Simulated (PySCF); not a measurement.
**A computed series [M(OCH3)2]2+**

Computed with PySCF 2.14.0, PBE0, def2-SVP on the ligands, density fitting, scalar-relativistic core potentials, no spin-orbit coupling, vacuum. Each member is relaxed from one template within its symmetry. Distances are means of the shortest metal–ligand contacts, charges and spins Mulliken's; removal energies are rigid, with the ligand's formal charge and no counterpoise, so too large; for an anion taken off a cation in vacuum most of it is the attraction of opposite charges, and multiply charged cations can part far more cheaply with an electron moved from ligand to metal. lcecp potentials hold a fixed number of 4f electrons in the core, out of states, spins and gaps.

```csv
metal,basis on the metal,point group,M–OCH3 (Å),charge on M (e),removal of one OCH3 (eV),"strongest infrared band, degenerate modes summed (cm⁻¹)",unstable modes (below −25 cm⁻¹)
Ce,lcecp-2-SVP with ECP46,C2,1.926,1.93,24.79,–,2 (soft)
Pr,lcecp-2-SVP with ECP47,C2,1.923,1.84,24.96,–,2 (soft)
Tb,lcecp-2-SVP with ECP53,C2,1.861,1.83,25.73,–,2 (soft)
Dy,lcecp-2-SVP with ECP54,C2,1.853,1.81,25.84,–,2 (soft)
Hf,def2-SVP with ECP60,C2,1.814,1.75,26.31,–,not given
Pb,def2-SVP with ECP60,C2,2.218,1.41,23.09,2576,0
```

**Question.** What does the calculation give for Nd, lcecp-2-SVP with ECP48?

**Answer.** point group: C2, M–OCH3 (Å): 1.912, charge on M (e): 1.85, removal of one OCH3 (eV): 25.09, unstable modes (below −25 cm⁻¹): 2 (soft).
```xyz
11

Nd    0.0000    0.0000   -0.5249
O     1.4988    0.0096    0.6615
C     2.4797    0.0094    1.7246
H     3.4541   -0.2279    1.2772
H     2.4872    1.0132    2.1726
H     2.1833   -0.7458    2.4653
O    -1.4988   -0.0096    0.6615
C    -2.4797   -0.0094    1.7246
H    -3.4541    0.2279    1.2772
H    -2.4872   -1.0132    2.1726
H    -2.1833    0.7458    2.4653
```

From Ce to Dy the M–OCH3 distance shrinks by 0.07 Å, the lanthanide contraction, and the energy to remove one OCH3 rises by 1.06 eV.

Members with unstable modes aren't minima as they stand: saddle points kept by symmetry or, where the modes are soft, flat surfaces and noise. Moved off a saddle point of the template and relaxed again: Ce, Pr, Nd, Tb, Dy, Hf, Pb. One start shape was tried for each, so a minimum needn't be the lowest isomer. Oxidation states forced by the potential, rare, strongly oxidising or of another configuration in reality: [Pr(OCH3)2]2+, [Nd(OCH3)2]2+, [Tb(OCH3)2]2+, [Dy(OCH3)2]2+. Small gap, closed shell not tested for a spin-broken solution: [Pb(OCH3)2]2+.

Timing: 27 timed runs behind this (inputs of 11 atoms) took 0.6 s to 3.6 min of wall time each (median 22 s), on 2 threads of Arm Neoverse V1 or Arm Neoverse V2. The hosts were shared with other jobs.
